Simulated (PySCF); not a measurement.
Compound: RuCp(CO)2(SiH3), C7H8O2RuSi (singlet state).
Geometry (PBE0-D3(BJ)/def2-SVP, Å), atoms numbered from 1 in this order:
```
atom  x, y, z in Å
Ru1    0.1431    0.3677   -0.3842
C2    -0.9488    0.4287    1.5804
C3     0.0425    1.4656    1.5970
C4     1.3167    0.8558    1.4937
C5     1.1253   -0.5635    1.4124
C6    -0.2734   -0.8215    1.4870
H7    -2.0254    0.5687    1.6607
H8    -0.1534    2.5336    1.6767
H9     2.2756    1.3721    1.4808
H10    1.9104   -1.3143    1.3440
H11   -0.7443   -1.8037    1.4800
C12    1.4752    0.3181   -1.6738
O13    2.3169    0.2878   -2.4543
C14   -0.9048    1.4426   -1.4721
O15   -1.5643    2.1198   -2.1244
Si16  -0.8334   -1.4723   -1.5597
H17   -2.2474   -1.7196   -1.1137
H18   -0.0865   -2.7496   -1.2946
H19   -0.8867   -1.3227   -3.0512
```

The closed-shell ground state was solved at several levels (PySCF, density fitting, gas phase). Atoms past krypton carry effective core potentials; spin–orbit coupling is left out.

| level | basis functions | total energy (Eh) | HOMO (eV) | LUMO (eV) | gap (eV) | dipole (D) |
| --- | --- | --- | --- | --- | --- | --- |
| PBE0/pcSseg-1 (def2-TZVP on Ru) | 257 | -805.8538 | -6.91 | -0.91 | 6.00 | 4.25 |
| B3LYP/pcSseg-1 (def2-TZVP on Ru) | 257 | -806.5163 | -6.68 | -1.13 | 5.55 | 4.24 |

(1) Estimate the row for PBE0/def2-SVPD, a basis of 308 functions; the other rows only guide the guess.

(2) Over all these levels, which gives the widest orbital gap and which the narrowest?

(3) How far do the dipole and the HOMO energy spread over the levels?

Answers

(1) Total energy -805.5056 Eh, HOMO -6.93 eV, LUMO -0.95 eV, gap 5.98 eV, dipole 4.30 D.

(2) PBE0/pcSseg-1 (def2-TZVP on Ru) (global hybrid, 25 % exact exchange) has the widest, 6.00 eV, and B3LYP/pcSseg-1 (def2-TZVP on Ru) (global hybrid, 20 % exact exchange) the narrowest, 5.55 eV. The two share the basis. From the narrowest to the widest the HOMO moves by -0.23 eV and the LUMO by +0.22 eV.

(3) The dipole runs from 4.24 to 4.30 D (mean 4.26 D) and the HOMO from -6.93 to -6.68 eV.

Wall times with 19 atoms in the input: B3LYP/pcSseg-1 Ru:def2-TZVP NMR shielding, 67 s; PBE0/pcSseg-1 Ru:def2-TZVP NMR shielding, 83 s; TDDFT PBE0/def2-SVPD, 2.5 min. They ran on one thread of Arm Neoverse V2. Each time covers all that its run computed. The hosts were shared, so the times are rough.
